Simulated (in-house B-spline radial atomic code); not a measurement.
Checks on a self-consistent run for Lr, [Rn] 5f14 7s2 (10p1/2)1. Method: Dirac-Hartree-Fock, average of the jj configuration, Fermi nucleus of rms radius 5.94651 fm. Calculated with an all-electron radial atomic-structure program (B-spline basis).

| orbital | q | ε (Eh) | <1/r> | <r²> | small-component weight |
| --- | --- | --- | --- | --- | --- |
| 1s1/2 | 2 | -5666.51195 | 152.528 | 0.000187019 | 0.16672 |
| 2s1/2 | 2 | -1115.02531 | 39.6944 | 0.00269807 | 0.040276 |
| 2p1/2 | 2 | -1079.05757 | 39.7624 | 0.00180532 | 0.040566 |
| 2p3/2 | 4 | -827.83270 | 25.9989 | 0.00295582 | 0.032466 |
| 3s1/2 | 2 | -294.96145 | 14.2064 | 0.0175719 | 0.014048 |
| 3p1/2 | 2 | -278.38406 | 14.1319 | 0.015591 | 0.014038 |
| 3p3/2 | 4 | -218.31891 | 10.4846 | 0.0215625 | 0.011665 |
| 3d3/2 | 4 | -192.87392 | 10.3661 | 0.0159882 | 0.011521 |
| 3d5/2 | 6 | -181.68846 | 9.7276 | 0.017541 | 0.010971 |
| 4s1/2 | 2 | -81.93641 | 6.07278 | 0.079741 | 0.0052946 |
| 4p1/2 | 2 | -74.12927 | 5.96794 | 0.0784209 | 0.0052005 |
| 4p3/2 | 4 | -57.42929 | 4.75351 | 0.102833 | 0.0043415 |
| 4d3/2 | 4 | -45.22925 | 4.57469 | 0.0995331 | 0.0041047 |
| 4d5/2 | 6 | -42.30337 | 4.34906 | 0.106904 | 0.0038997 |
| 4f5/2 | 6 | -26.24328 | 4.10818 | 0.0951402 | 0.0035332 |
| 4f7/2 | 8 | -25.42533 | 4.02381 | 0.0984803 | 0.0034481 |
| 5s1/2 | 2 | -20.04712 | 2.73606 | 0.326088 | 0.0018262 |
| 5p1/2 | 2 | -16.69588 | 2.62355 | 0.346269 | 0.0017209 |
| 5p3/2 | 4 | -12.30916 | 2.16579 | 0.452701 | 0.0013938 |
| 5d3/2 | 4 | -7.35777 | 1.94302 | 0.543438 | 0.0011622 |
| 5d5/2 | 6 | -6.69432 | 1.85109 | 0.587486 | 0.0010848 |
| 5f5/2 | 6 | -1.08436 | 1.37631 | 1.10541 | 0.00063955 |
| 5f7/2 | 8 | -0.97741 | 1.33195 | 1.18854 | 0.00060445 |
| 6s1/2 | 2 | -3.33912 | 1.14237 | 1.58302 | 0.00045175 |
| 6p1/2 | 2 | -2.21459 | 1.03017 | 1.92033 | 0.00037642 |
| 6p3/2 | 4 | -1.45731 | 0.816738 | 2.8361 | 0.00024965 |
| 7s1/2 | 2 | -0.45368 | 0.375162 | 12.4273 | 5.0912e-05 |
| 10p1/2 | 1 | -0.01991 | 0.0364765 | 1526.1 | 9.3654e-07 |

Electron-electron repulsion V_ee = 13230.7219 hartree.

Question: What total energy follows from the eigenvalues?

Answer: The eigenvalues count the repulsion twice, so E = Σqε - V_ee = -24476.071 - 13230.722 = -37706.793 hartree; the run printed -37706.793.

Question: Does the Dirac virial theorem hold?

Answer: For a point nucleus E = -2c²Σq·w, with w the small-component weight. Here Σq·w = 1.002 and c = 137.0360, so the ratio E/(-2c²Σq·w) is 1.002008; the finite nucleus accounts for the departure from 1.

Question: What diamagnetic shielding (Lamb formula) and susceptibility (Langevin formula) do the radii give?

Answer: σ = (α²/3)Σq<1/r> = 976.313/(3·137.036²) = 17330 ppm, and χ = -0.79199×10⁻⁶·Σq<r²> = -1265×10⁻⁶ cm³/mol with Σq<r²> = 1597.8 bohr². Both are non-relativistic formulas without the paramagnetism of open shells; for so heavy an element the full relativistic shielding is larger by tens of per cent and can be twice as large.

The run behind this took 5.9 s of wall time on one thread (processor not recorded).
